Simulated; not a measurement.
`C[C@H]1[SiH2][C@@H]1Cl` + `CNB(F)F` → `CN(C)B(F)F` + `ClC1C[SiH2]1`  (substitution at a C–C bond)

Computed with an electronic-structure code on PBE0-D4/def2-TZVP structures; ΔE is electronic, products minus reactants. CCSD(T)/CBS is the MP2 limit (def2-TZVPP, def2-QZVPP) plus CCSD(T) − MP2 in def2-TZVPP, frozen cores. Functionals use def2-TZVPP. B3LYP here is the variant with VWN-RPA as its local correlation; programs differ in this. One conformer a species, not always the lowest.

`C[C@H]1[SiH2][C@@H]1Cl`:

```xyz
12

C     1.270   -0.665    0.695
C    -0.156   -0.248    0.446
Si   -0.728    1.415   -0.163
C    -0.670   -0.242   -0.996
Cl   -2.099   -1.201   -1.371
H     1.581   -0.413    1.712
H     1.960   -0.166    0.010
H     1.393   -1.745    0.560
H    -0.877   -0.696    1.129
H    -2.030    1.929    0.304
H     0.255    2.439   -0.580
H     0.100   -0.406   -1.745
```

`CNB(F)F`:

```xyz
9

C    -0.293    0.500    1.002
N    -0.421   -0.037   -0.332
B     0.598   -0.611   -1.085
F     1.839   -0.719   -0.616
F     0.362   -1.076   -2.311
H    -0.937   -0.027    1.712
H     0.737    0.390    1.337
H    -0.547    1.564    1.034
H    -1.338    0.017   -0.741
```

`CN(C)B(F)F`:

Z-matrix (Å, degrees):
```
C
N 1 1.443
H 1 1.089 2 110.3
H 1 1.096 2 110.8 3 -120.2
H 1 1.096 2 110.8 3 120.2
C 2 1.443 1 114.7 3 -179.9
B 2 1.392 1 122.6 3 0.0
H 6 1.089 2 110.3 1 180.0
H 6 1.096 2 110.8 1 -59.8
H 6 1.096 2 110.8 1 59.8
F 7 1.333 2 121.6 1 -180.0
F 7 1.333 2 121.6 1 0.0
```

`ClC1C[SiH2]1`:

Z-matrix (Å, degrees):
```
C
C 1 1.532
Si 1 1.855 2 65.5
Cl 1 1.761 2 117.2 3 -115.3
H 1 1.084 2 115.4 3 112.3
H 2 1.085 1 116.2 3 -115.7
H 2 1.086 1 115.0 3 109.0
H 3 1.475 1 118.2 2 -103.8
H 3 1.478 1 119.0 2 106.6
```

Task: Is it downhill or uphill in electronic energy at CCSD(T)/CBS, and by how much? (Best estimate.)

Result: Computed: Uphill: ΔE = +25.7 kJ/mol.

Task: What do these levels give: LDA (SPW92), B3LYP, CAM-B3LYP, LC-ωPBE, RPA@PBE/def2-TZVPP, SCS-MP2/def2-QZVPP? (An estimate is asked.)

Result: Computed: LDA (SPW92) 20.5, B3LYP 24.1, CAM-B3LYP 22.2, LC-ωPBE 24.9, RPA@PBE/def2-TZVPP 22.2, SCS-MP2/def2-QZVPP 26.2 kJ/mol.

Task: What do rigid-rotor, harmonic-oscillator terms from PBE0-D4/def2-TZVP frequencies (298.15 K, 1 bar) make of the CCSD(T)/CBS value? (Estimate.)

Result: Computed: ΔZPE = -0.9 kJ/mol, ΔH = +24.3 kJ/mol, ΔS = -12 J/(mol·K), ΔG = +27.9 kJ/mol.

Largest T1 diagnostic among the species: 0.011.

Leaving LDA and LC-ωPBE aside and taking each functional with its dispersion term where it has one, the values, not all of them listed here, spread over 3.5 kJ/mol, from CAM-B3LYP-D4 to PBE-QIDH. LDA lies −4.7 kJ/mol from PBE without D4.

Wall-clock times of runs on species here (9 to 12 atoms): LC-wPBE/def2-TZVPP single point (3 runs), 1.9 to 3.5 s each; PBE0-D4/def2-TZVPP single point (4 runs), 2.1 to 4.1 s each; B3LYP-D4/def2-TZVPP single point (4 runs), 3.2 to 7 s each; PBE0-D4/def2-TZVP relaxation (4 runs), 15 to 41 s each; PBE0-D4/def2-TZVP vibrational analysis (4 runs), 86 s to 11 min each; CCSD(T)/def2-TZVPP single point (4 runs), 24 s to 6.6 min each. They ran on 2 to 4 threads of Arm Neoverse V1 or Intel Xeon 6975P-C (where recorded). Some hosts were shared with other jobs. The program was a development build.
